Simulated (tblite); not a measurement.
Computed values, GFN2-xTB/tblite, gas phase, harmonic and unscaled. Against measured fundamentals such values can be off by several per cent, at times by over 20. Modes of hydrogen on silicon can be 10 to 20 % off. One conformer each. Thermal functions are those of the rigid rotor and harmonic oscillator, without mixing of conformers.

Question: Order these by their zero-point energy, highest first (kJ/mol).
A. `O=C(F)c1sccc1[SiH3]`
B. `CC[C@@H]1CP1C(F)=C(F)F`
C. `CCS(=O)(=O)[N-]S(=O)(=O)Cl`
D. `[SiH3]C[Si@H]1COCS1`
E. `C#CCP(CC)C(F)(F)F`

Answer: B (336.3), E (327.0), D (314.1), C (235.2), A (212.6).

```json
{"SMILES": "CC[C@@H]1CP1C(F)=C(F)F", "atoms": "18", "mass (u)": "168.03", "symmetry number": "1", "modes under 300 cm⁻¹": "9", "ZPE (kJ/mol)": "336.3", "S translation (J/(mol K))": "164.5", "S rotation": "122.6", "S vibration": "100.7", "S": "387.8", "Cp": "134.8"}
{"SMILES": "C#CCP(CC)C(F)(F)F", "atoms": "18", "mass (u)": "168.03", "symmetry number": "1", "modes under 300 cm⁻¹": "11", "ZPE (kJ/mol)": "327.0", "S translation (J/(mol K))": "164.5", "S rotation": "122.0", "S vibration": "111.4", "S": "397.9", "Cp": "145.6"}
{"SMILES": "[SiH3]C[Si@H]1COCS1", "atoms": "17", "mass (u)": "150.00", "symmetry number": "1", "modes under 300 cm⁻¹": "7", "ZPE (kJ/mol)": "314.1", "S translation (J/(mol K))": "163.0", "S rotation": "118.4", "S vibration": "82.6", "S": "364.1", "Cp": "119.2"}
{"SMILES": "CCS(=O)(=O)[N-]S(=O)(=O)Cl", "atoms": "15", "mass (u)": "205.93", "symmetry number": "1", "modes under 300 cm⁻¹": "9", "ZPE (kJ/mol)": "235.2", "S translation (J/(mol K))": "167.0", "S rotation": "123.0", "S vibration": "95.3", "S": "385.2", "Cp": "136.5"}
{"SMILES": "O=C(F)c1sccc1[SiH3]", "atoms": "14", "mass (u)": "159.98", "symmetry number": "1", "modes under 300 cm⁻¹": "6", "ZPE (kJ/mol)": "212.6", "S translation (J/(mol K))": "163.9", "S rotation": "120.2", "S vibration": "62.9", "S": "347.0", "Cp": "114.0"}
```

Entropies and Cp are for 200 K and 1 bar.

Cost: 4 of the runs behind this (GFN2-xTB harmonic vibrations; inputs of 15 to 18 atoms) took 0.58 to 1 s of wall time each, on one thread of various Arm Neoverse and Intel Xeon processors. The hosts were shared with other jobs, which can slow a run.
